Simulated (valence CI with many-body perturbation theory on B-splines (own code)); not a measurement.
E1 line list for Ds VIII

Computed by valence CI with perturbative core correlation (CI+MBPT): three valence electrons over a frozen Dirac-Fock core [Rn] 5f14, a basis of 7 s, 7 p, 8 d, 6 f, 4 g, 1 h functions for each j, with the one-electron correlation potential Σ1 (screened to all orders), the two-electron term Σ2, the three-electron term Σ3, Breit, model QED; selected single and double excitations, second order for the rest, scaled by the run's own slope (own B-spline code, finite nucleus).

No measured levels were compared; by estimate terms of the open shell hold to 2 to 4 % of their energy, and close levels can change places; different configurations can be misplaced against each other by 1,000 to 8,000 cm⁻¹. The list stops below the first excitations out of the core. The start configuration was taken from a lighter ion of the sequence.

Lines 251 to 300 of 445 in falling wavelength, among levels below 278080 cm⁻¹, chosen from the strongest by gf and those to the six lowest levels. Wavelengths and rates use the calculated energies, so an error of 2000 cm⁻¹ moves a line at 679.4 Å by 1.4 % and its rate by three times that or more. Electric multipoles are in the length gauge, E1 and E2 with the static RPA response of the core. Weak lines are less certain than strong ones. Lines between different terms over intervals too small for the method are left out, as are lines whose strength nearly cancels. The highest levels of a list are the least certain.

Levels are named by their leading jj configuration (3d3/2^4 stands for four electrons in 3d with j = 3/2), which in mixed levels can hold well under half, so a name can repeat and another be missing. Letters in brackets count levels of one name in rising energy.

```tsv
λ vac (Å)	Upper	Lower	A (s⁻¹)	S (a.u.)
679.4	(6d3/2^2 7p3/2) J=7/2	(6d3/2 6d5/2 7s) J=7/2 [a]	7.87e+07	9.75e-02
675.4	(6d3/2^2 7p1/2) J=5/2	(6d3/2^2 6d5/2) J=7/2	1.16e+07	1.06e-02
670.7	(6d3/2 6d5/2 7p1/2) J=3/2 [a]	(6d3/2 6d5/2^2) J=5/2 [b]	4.79e+07	2.86e-02
668.5	(6d5/2^2 7p1/2) J=1/2	(6d3/2 6d5/2 7s) J=3/2 [a]	1.59e+07	4.69e-03
668.0	(6d3/2 6d5/2 7p1/2) J=9/2	(6d3/2 6d5/2^2) J=7/2 [b]	8.50e+07	1.25e-01
666.5	(6d3/2 7s 7p1/2) J=3/2	(6d3/2 6d5/2 7s) J=3/2 [a]	5.08e+06	2.97e-03
664.5	(6d3/2 6d5/2 7p1/2) J=5/2 [b]	(6d3/2 6d5/2^2) J=7/2 [b]	1.16e+07	1.01e-02
662.9	(6d3/2^2 7p1/2) J=5/2	(6d3/2^2 6d5/2) J=3/2	3.38e+07	2.92e-02
659.3	(6d3/2 6d5/2 7p1/2) J=3/2 [a]	(6d3/2 6d5/2^2) J=5/2 [a]	6.82e+07	3.86e-02
659.2	(6d3/2 6d5/2 7p1/2) J=5/2 [a]	(6d3/2 6d5/2^2) J=3/2 [a]	1.45e+06	1.23e-03
657.9	(6d3/2^2 7p3/2) J=3/2	(6d3/2^2 7s) J=1/2	2.79e+08	1.57e-01
653.3	(6d3/2^2 7p3/2) J=3/2	(6d5/2^3) J=5/2	3.32e+06	1.83e-03
652.3	(6d5/2^2 7p1/2) J=3/2	(6d5/2^3) J=3/2	3.91e+06	2.14e-03
650.7	(6d3/2^2 7p3/2) J=1/2	(6d3/2^2 7s) J=1/2	4.99e+06	1.36e-03
650.7	(6d3/2 6d5/2 7p1/2) J=5/2 [b]	(6d3/2 6d5/2^2) J=5/2 [b]	4.19e+05	3.42e-04
650.6	(6d3/2 6d5/2 7p1/2) J=7/2 [b]	(6d3/2 6d5/2^2) J=7/2 [b]	4.82e+07	5.24e-02
649.5	(6d3/2 7s 7p1/2) J=3/2	(6d3/2 6d5/2 7s) J=5/2 [a]	2.04e+07	1.11e-02
648.9	(6d3/2 6d5/2 7p1/2) J=7/2 [a]	(6d3/2 6d5/2^2) J=9/2	1.91e+07	2.06e-02
648.3	(6d5/2^2 7p1/2) J=5/2	(6d5/2^3) J=3/2	7.73e+07	6.23e-02
647.8	(6d3/2^2 7p3/2) J=5/2	(6d5/2^3) J=5/2	1.69e+07	1.36e-02
644.6	(6d5/2^2 7p1/2) J=7/2	(6d3/2^2 7s) J=5/2	1.08e+06	1.14e-03
642.8	(6d3/2^2 7p3/2) J=7/2	(6d5/2^3) J=5/2	4.10e+06	4.30e-03
639.9	(6d3/2 6d5/2 7p1/2) J=5/2 [b]	(6d3/2 6d5/2^2) J=5/2 [a]	9.77e+07	7.58e-02
639.8	(6d3/2^2 7p1/2) J=5/2	(6d3/2^2 6d5/2) J=5/2 [a]	3.79e+06	2.94e-03
639.7	(6d3/2^2 7p1/2) J=3/2	(6d3/2^2 6d5/2) J=1/2	2.93e+07	1.51e-02
639.7	(6d3/2 6d5/2 7p1/2) J=9/2	(6d3/2 6d5/2^2) J=11/2	6.41e+07	8.29e-02
637.3	(6d3/2 6d5/2 7p1/2) J=7/2 [b]	(6d3/2 6d5/2^2) J=5/2 [b]	5.16e+05	5.28e-04
634.7	(6d3/2 6d5/2 7p1/2) J=7/2 [a]	(6d3/2 6d5/2^2) J=7/2 [a]	2.97e+07	3.00e-02
634.3	(6d3/2 6d5/2 7p1/2) J=3/2 [a]	(6d3/2 6d5/2^2) J=1/2	5.61e+07	2.83e-02
633.7	(6d3/2 6d5/2 7p1/2) J=3/2 [b]	(6d3/2 6d5/2^2) J=5/2 [b]	1.08e+07	5.41e-03
632.6	(6d3/2 6d5/2 7p1/2) J=3/2 [a]	(6d3/2 6d5/2^2) J=3/2 [a]	3.42e+06	1.71e-03
631.1	(6d3/2 6d5/2 7p1/2) J=5/2 [a]	(6d3/2 6d5/2^2) J=7/2 [a]	5.25e+06	3.91e-03
627.0	(6d3/2 6d5/2 7p1/2) J=7/2 [b]	(6d3/2 6d5/2^2) J=5/2 [a]	3.33e+07	3.24e-02
625.6	(6d5/2^2 7p1/2) J=3/2	(6d3/2^2 7s) J=5/2	7.23e+07	3.50e-02
625.4	(6d3/2 6d5/2 7p1/2) J=1/2	(6d3/2 6d5/2^2) J=1/2	5.01e+07	1.21e-02
624.6	(6d3/2^2 7p1/2) J=3/2	(6d3/2^2 6d5/2) J=3/2	3.98e+07	1.91e-02
624.3	(6d3/2^2 7p3/2) J=3/2	(6d5/2^3) J=3/2	1.81e+07	8.68e-03
623.8	(6d3/2 6d5/2 7p1/2) J=1/2	(6d3/2 6d5/2^2) J=3/2 [a]	2.57e+05	6.15e-05
623.5	(6d3/2 6d5/2 7p1/2) J=3/2 [b]	(6d3/2 6d5/2^2) J=5/2 [a]	2.60e+08	1.24e-01
621.9	(6d5/2^2 7p1/2) J=5/2	(6d3/2^2 7s) J=5/2	3.36e+07	2.40e-02
619.4	(6d3/2^2 7p3/2) J=5/2	(6d5/2^3) J=3/2	1.85e+06	1.30e-03
618.0	(6d5/2^2 7p1/2) J=7/2	(6d5/2^3) J=9/2	1.05e+08	9.80e-02
617.9	(6d3/2^2 7p3/2) J=1/2	(6d5/2^3) J=3/2	6.37e+07	1.48e-02
615.8	(6d3/2 6d5/2 7p1/2) J=7/2 [a]	(6d3/2^2 6d5/2) J=5/2 [b]	1.67e+06	1.54e-03
614.8	(6d3/2 6d5/2 7p1/2) J=5/2 [b]	(6d3/2 6d5/2^2) J=3/2 [a]	5.64e+07	3.88e-02
612.4	(6d3/2 6d5/2 7p1/2) J=5/2 [a]	(6d3/2^2 6d5/2) J=5/2 [b]	9.18e+07	6.24e-02
608.9	(6d5/2^2 7p1/2) J=9/2	(6d5/2^3) J=9/2	2.26e+06	2.52e-03
605.4	(6d3/2 6d5/2 7p1/2) J=9/2	(6d3/2 6d5/2^2) J=9/2	1.36e+06	1.49e-03
604.1	(6d3/2^2 7p1/2) J=3/2	(6d3/2^2 6d5/2) J=5/2 [a]	5.80e+05	2.52e-04
602.1	(6d5/2^2 7p1/2) J=3/2	(6d3/2^2 7s) J=3/2	2.56e+06	1.10e-03
```

Timing: the calculation behind this took 99 s on one thread of Intel Xeon at 2.3 GHz. The host was shared with other jobs, which can slow a run.
